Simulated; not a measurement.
Ge, 32 electrons, occupied as [Ar] 3d10 4s2 4p2.

Method: scalar-relativistic Kohn-Sham, PBEsol, spin-polarised, spherical densities, point nucleus; open shells are filled with parallel spins first; computed with a radial shooting solver on a logarithmic mesh with Libxc functionals.

Energy parts (eV):
| part | energy |
|---|---|
| total | -57071.037 |
| kinetic | 58099.151 |
| electron-nucleus | -137599.482 |
| Hartree | 24550.945 |
| exchange-correlation | -2121.651 |

Orbitals (lengths in bohr, moments of r in powers of bohr; r(90%) holds 90 % of the orbital's charge):
orbital	occ.	eigenvalue (eV)	r(90%)	<1/r>	<r^2>	<r^4>
1s up	1	-10951.82	0.0840	32.36	0.002976	0.00002280
1s down	1	-10951.76	0.0840	32.36	0.002976	0.00002280
2s up	1	-1370.420	0.325	7.101	0.05211	0.004705
2s down	1	-1370.401	0.325	7.101	0.05210	0.004705
2p up	3	-1197.874	0.300	6.964	0.04140	0.003448
2p down	3	-1197.830	0.300	6.964	0.04140	0.003448
3s up	1	-167.9253	0.935	2.282	0.4504	0.3280
3s down	1	-167.8663	0.934	2.282	0.4502	0.3273
3p up	3	-115.2415	0.996	2.129	0.4940	0.4258
3p down	3	-115.1694	0.995	2.130	0.4933	0.4236
3d up	5	-29.1691	1.26	1.777	0.7036	1.249
3d down	5	-29.0164	1.25	1.784	0.6915	1.185
4s up	1	-12.2382	3.21	0.6172	5.200	45.38
4s down	1	-10.7531	3.20	0.6260	5.138	45.15
4p up	2	-4.4127	4.44	0.4585	9.558	171.5
4p down	0	-2.8611	4.67	0.4508	10.37	215.6

The highest occupied level is 4p up at -4.413 eV. Summed over all electrons, <r^2> = 40.65 bohr^2, which gives a Langevin (diamagnetic) susceptibility term of -32.2 x 10^-6 cm^3/mol. The density falls to 0.001 e/bohr^3 at r = 4.43 bohr. For comparison, the ionisation energy in NIST's Atomic Spectra Database is 7.899 eV (measured). In exact Kohn-Sham theory the highest level is minus the ionisation energy, but local and semilocal functionals leave it too shallow, through self-interaction and a potential that decays too fast; potentials with the right tail come closer.

Run on one thread of a shared host, so times are rough (Arm Neoverse N1): 0.25 s of CPU time, 0.25 s wall, 15 iterations on 2669 mesh points.
